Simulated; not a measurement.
Kinetic energies: the exact non-interacting value of the Kohn-Sham orbitals and orbital-free approximations, as 100 (|E| - |E exact|)/|E exact|, negative where the magnitude is too small. Species: Th4+ [Rn]; Be+ [He] 2s1; Hg [Hg]. Method: non-relativistic Kohn-Sham, PBE, spin-polarised, spherical densities, point nucleus; computed with a radial shooting solver on a logarithmic mesh with Libxc functionals. Every spin shell is full or empty, so the densities are truly spherical. Functionals are evaluated on that one density, not self-consistently.

functional          Th4+      Be+       Hg
exact (hartree)  24356.2  14.2488  18408.3
Thomas-Fermi       -4.43   -10.04    -4.62
von Weizsacker    -65.97    -4.14   -64.60
TF + vW/9          -0.65    +0.61    -0.69
TF + vW/5          +2.38    +9.13    +2.46
LC94               +0.04    +0.41    +0.02
APBEK              +0.06    +0.36    +0.04
revAPBEK           +0.19    +1.21    +0.18
Perdew 92          -0.64    +0.63    -0.68
Thakkar            -0.80    +0.65    -0.78
Pearson            -0.79    -3.96    -0.84
LKT               +15.24   +56.76   +15.91
PG1               +11.87   +49.34   +12.40
DePristo-Kress     -0.19    -0.15    -0.20
Ernzerhof          -0.45    +3.39    -0.48

Run times: 3 timed runs behind this took 0.08 to 0.25 s of wall time each, on one thread (processor not recorded).
